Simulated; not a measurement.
One change: `OCNBCl` becomes `OCN[AsH2]`.

PBE0-D4/def2-TZVP geometries, multiplicity 1. Each molecule was computed in one conformer, which needn't be the lowest.

Scalar relativity is left out up to krypton.

| property | `OCNBCl` |
| --- | --- |
| size of the dipole moment (B3LYP/def2-TZVPP) / D | 3.57 |
| HOMO–LUMO gap (B3LYP/def2-TZVPP) / eV | 7.71 |
| size of the dipole moment (ωB97M-V/def2-TZVPP) / D | 3.58 |
| HOMO energy (PBE/def2-TZVPP) / eV | -6.76 |
| HOMO–LUMO gap (PBE0/def2-TZVPP) / eV | 8.20 |
| LUMO energy (PBE/def2-TZVPP) / eV | -1.00 |

**Question.** Give the same properties after the change, and the shifts. (Best estimate.)

**Answer.** Computed: 
```tsv
property	`OCN[AsH2]`	shift
size of the dipole moment (B3LYP/def2-TZVPP) / D	0.86	-2.71
HOMO–LUMO gap (B3LYP/def2-TZVPP) / eV	6.77	-0.94
size of the dipole moment (ωB97M-V/def2-TZVPP) / D	0.91	-2.67
HOMO energy (PBE/def2-TZVPP) / eV	-5.87	0.89
HOMO–LUMO gap (PBE0/def2-TZVPP) / eV	7.26	-0.94
LUMO energy (PBE/def2-TZVPP) / eV	-0.86	0.14
```

Dipoles are sizes alone; their direction can turn.

B3LYP here is the variant with VWN-RPA as its local correlation; programs differ in this.

Positive LUMOs are unbound, so they and the gaps depend on the basis.

Wall times of runs on species here (10 atoms): PBE0-D4/def2-TZVPP single point (2 runs), 1.9 to 2.1 s each; wB97M-V/def2-TZVPP single point (2 runs), 7 to 8.5 s each; PBE0-D4/def2-TZVP relaxation (2 runs), 26 to 34 s each. They ran on 4 threads of AMD EPYC 7R43 or Arm Neoverse V2. The hosts were shared, and the program was a development build.
